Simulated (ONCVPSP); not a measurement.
## Scattering properties, ONCV potential for plutonium

plutonium, optimised norm-conserving Vanderbilt (ONCV), made with ONCVPSP 4.0.1 (PBE, scalar-relativistic). Core [Xe] 4f14 5d10, reference 5f5.5 6s2 6p6 6d0.5 7s2. Waves: 6s+7s: rc 2.35 bohr, ncon 5, nbas 9, qcut 5.5 1/bohr, 2 projectors; 6p: rc 2.85 bohr, ncon 3, nbas 7, qcut 3.8 1/bohr, 3 projectors, debl 3.1 Ha; 6d: rc 4.00 bohr, ncon 4, nbas 9, qcut 4.5 1/bohr, 2 projectors, debl 2.4 Ha; 5f: rc 1.85 bohr, ncon 3, nbas 7, qcut 7.5 1/bohr, local. Local part: the f channel. Core correction: Teter function, fcfact 4.25, rcfact 1.6.

The phase is arctan(r·R′/R) of the radial function R(r), unwrapped; energies in Ha, scanned from -3 to 5 Ha. A pole is an energy at which the radial function vanishes at the test radius. The pseudo phase is shifted by a multiple of π to meet the all-electron one at the reference energy, and phase errors are pseudo minus all-electron; the curves can meet again beyond the range given. Levels narrower than the energy grid can be missing from the lists of poles.

```csv
channel,radius (bohr),reference energy (Ha),"poles, all-electron","poles, pseudo",unbroken range about the reference energy with phases within 0.05 rad,phase error 1 Ha above the reference energy (rad)
s,2.38,-0.15,"-1.68, 3.18","-1.68, 3.11",below 4.2,+0.001
p,2.90,-0.87,"-0.73, 2.37","-0.73, 2.37",below 4.2,-0.005
d,4.05,-0.06,"0.08, 1.47, 3.73","0.08, 1.47, 3.71",below 4.5,-0.000
f,1.87,-0.13,0.35,0.44,-0.4 to 0.6,+0.081
```

Note: ghosts flagged at negative energy: s at -153.2 eV; GHOST(+) flagged for p at 184.8 eV, d at 435.0 eV. A true bound ghost makes a file unfit for plane-wave use.

Phases in the s channel:

| E (Ha) | all-electron | pseudo |
| --- | --- | --- |
| -2.98 | 1.273 | 1.273 |
| -2.76 | 1.230 | 1.230 |
| -2.54 | 1.155 | 1.156 |
| -2.32 | 0.978 | 0.979 |
| -2.10 | 0.122 | 0.124 |
| -1.88 | -1.309 | -1.309 |
| -1.66 | -1.587 | -1.587 |
| -1.44 | -1.694 | -1.694 |
| -1.22 | -1.763 | -1.763 |
| -1.00 | -1.823 | -1.822 |
| -0.78 | -1.886 | -1.886 |
| -0.56 | -1.963 | -1.963 |
| -0.34 | -2.071 | -2.071 |
| -0.12 | -2.237 | -2.237 |
| 0.10 | -2.525 | -2.525 |
| 0.32 | -3.019 | -3.019 |
| 0.54 | -3.608 | -3.607 |
| 0.76 | -4.013 | -4.012 |
| 0.98 | -4.239 | -4.239 |
| 1.20 | -4.373 | -4.373 |
| 1.42 | -4.460 | -4.460 |
| 1.64 | -4.520 | -4.521 |
| 1.86 | -4.565 | -4.566 |
| 2.08 | -4.601 | -4.602 |
| 2.30 | -4.629 | -4.631 |
| 2.52 | -4.654 | -4.656 |
| 2.74 | -4.675 | -4.678 |
| 2.96 | -4.694 | -4.699 |
| 3.18 | -4.712 | -4.719 |
| 3.40 | -4.729 | -4.739 |
| 3.62 | -4.746 | -4.761 |
| 3.84 | -4.763 | -4.785 |
| 4.06 | -4.781 | -4.815 |
| 4.28 | -4.801 | -4.856 |
| 4.50 | -4.823 | -4.920 |
| 4.72 | -4.850 | -5.049 |
| 4.94 | -4.882 | -5.465 |

The phases are scanned on a grid, which can step over a narrow ghost, so a range of agreement may be shorter than given.

The ONCVPSP run behind this took 6.2 s of wall time on one thread (processor not recorded).
